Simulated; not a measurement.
`C[SiH2]B(F)Cl` + `NBS` → `C[SiH2]BS` + `NB(F)Cl`  (redistribution)

Gas-phase electronic energies from the program, PBE0-D4/def2-TZVP geometries. CCSD(T)/CBS is the MP2 limit (def2-TZVPP, def2-QZVPP) plus CCSD(T) − MP2 in def2-TZVPP, frozen cores. Functionals use def2-TZVPP. B3LYP here is the variant with VWN-RPA as its local correlation; programs differ in this. Each species was taken in one conformer, which may not be the lowest.

Question: Is it downhill or uphill in electronic energy at CCSD(T)/CBS, and by how much? (Estimate.)

Answer: Computed: Downhill: ΔE = -3.6 kcal/mol.

Question: What do these levels give: PBE-D4, r2SCAN-D4, PBE0-D4, B3LYP-D4, B2PLYP, PBE, r2SCAN, B3LYP, HF/def2-TZVPP, CCSD/def2-TZVPP, CCSD(T)/def2-TZVPP, SCS-MP2/def2-QZVPP? (Best estimate.)

Answer: The calculation gave: PBE-D4 -3.0, r2SCAN-D4 -3.7, PBE0-D4 -3.7, B3LYP-D4 -3.3, B2PLYP -3.4, PBE -3.0, r2SCAN -3.7, B3LYP -3.2, HF/def2-TZVPP -4.2, CCSD/def2-TZVPP -3.9, CCSD(T)/def2-TZVPP -3.8, SCS-MP2/def2-QZVPP -3.5 kcal/mol.

Largest T1 diagnostic among the species: 0.014.

From PBE to PBE0 (25 % exact exchange), in def2-TZVPP and without D4, ΔE moves by −0.7 kcal/mol.

Wall times of runs on species here (6 to 11 atoms): PBE-D4/def2-TZVPP single point (4 runs), 2 to 2.6 s each on 2 to 4 threads; PBE0-D4/def2-TZVP vibrational analysis (3 runs), 53 s to 2.3 min each on 2 threads. They ran on AMD EPYC 9B14 or Arm Neoverse V1 (where recorded). Some hosts were shared with other jobs. The program was a development build.
